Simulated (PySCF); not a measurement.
H3BFNO, singlet, geometry from GFN2-xTB; PBE/6-31G, TDA (PySCF).

Starting point, a job that works:

PySCF was given this input:
```python
from pyscf import gto, scf, dft, tdscf

mol = gto.M(
    atom='''
B    -0.00829614   -0.00706802    0.01970268
F     1.29199775   -0.19077503   -0.30200049
O    -0.45875010   -0.44757323    1.21101917
H     0.21039425   -0.87016956    1.74816308
N    -0.83204018    0.63390601   -0.90016760
H    -1.80449370    0.80370587   -0.72899744
H    -0.49811753    0.96202282   -1.78665468
''',
    basis='6-31g',
    verbose=4,
)

mf = dft.RKS(mol)
mf.xc = 'pbe'
mf.kernel()
td = mf.TDA()
td.nstates = 5
td.kernel()
td.analyze()
```

It converges to -256.27537 Eh.

Edit:
```diff
 mf.kernel()
-td = mf.TDA()
+td = mf.TDDFT_TDA()
 td.nstates = 5
```

Problem. What does the program do after this edit?

Solution. The class name is misspelt. The run stops with an error: `AttributeError: 'RKS' object has no attribute 'TDDFT_TDA'`.

Edit:
```diff
 td.nstates = 5
+td.max_cycle = 1
 td.kernel()
```

Problem. What does the program do after this edit?

Solution. td.max_cycle is too small. The run doesn't converge: `TD-SCF states [0, 1, 2, 3, 4] not converged.`.

Edit:
```diff
 td.nstates = 5
+td.analyze()
 td.kernel()
-td.analyze()
```

Problem. Predict the outcome of the edited job.

Solution. td.analyze() was called ahead of td.kernel(). The run stops with an error: `TypeError: unsupported operand type(s) for *: 'NoneType' and 'float'`.
